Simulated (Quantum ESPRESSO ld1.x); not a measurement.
Results of a calculation; reference values are marked as such.
La3+, 54 electrons, occupied as [Xe]. Code: ld1.x of Quantum ESPRESSO 7.5. Model: scalar-relativistic Kohn-Sham, LDA (Slater exchange, VWN5 correlation), spin-polarised, spherical densities, point nucleus.

Normalised radial functions P(r) = r R(r), r in bohr:

r	4d
0.001165	0.0000
0.001541	0.0000
0.002023	0.0000
0.002677	0.0001
0.003542	0.0002
0.004687	0.0004
0.006152	0.0007
0.008139	0.0016
0.01077	0.0034
0.01425	0.0073
0.0187	0.0149
0.02475	0.0304
0.03274	0.0600
0.04332	0.1135
0.05687	0.1996
0.07524	0.3320
0.09955	0.5004
0.1317	0.6592
0.1729	0.7131
0.2288	0.5458
0.3027	0.0890
0.4005	-0.5549
0.5299	-1.1006
0.6956	-1.2635
0.9203	-1.0184
1.218	-0.5873
1.611	-0.2366
2.115	-0.0653
2.798	-0.0103
3.702	-0.0008
4.899	0.0000

4d: eigenvalue -127.24 eV, 1 radial node at r = 0.316 bohr, <r> = 0.768 bohr, 90 % of the charge inside 1.15 bohr.

Cost: the calculation behind this took 0.94 s of wall time on one thread (processor not recorded).
